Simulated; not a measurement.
The structure below was handed to an optimiser as a first guess. BH2(SiH3), start shape: T-shaped, trans H/H.

```xyz
7

B     -1.3742     0.0000     0.0000
H     -1.3742     0.0000     1.1997
H     -1.3742     0.0000    -1.1997
Si     0.6601     0.0000     0.0000
H      1.1541     0.0000     1.3951
H      1.1541    -1.2082    -0.6976
H      1.1541     1.2082    -0.6976
```
Charge 0, spin multiplicity 1.

Level of theory: PBE-D3(BJ)/def2-TZVP, restricted as run.

After 8 energy evaluations the energy has fallen by 33.0 kcal/mol and the intended bonds are there, in a shape that is trigonal planar. The end point (Cs): first-order saddle, 98i cm⁻¹. The lowest imaginary mode moves mainly H2, H3, H7, H6. The symmetry of the start probably held the run here.
Pushed off the saddle, the structure relaxes by a further 0.09 kcal/mol and now the bonds are those of the previous point, in a shape that is trigonal planar (now against before: another conformation, H–B–Si–H torsions 28/29/88/155/156° against 0/58/122/180°). The end point (Cs): minimum.

Final distances B1–H2 1.202 Å, B1–H3 1.202 Å, B1–Si4 2.007 Å; angles at B1 118, 121, 121°.

Bonds are judged by distance (1.2 times the sum of covalent radii, 1.32 for bridging hydrogen, 1.5 where pieces are held stiffly; atoms across a flat four-ring of two O, N, S or halogen bridges, and doubly bridged s-block atoms, are not joined).
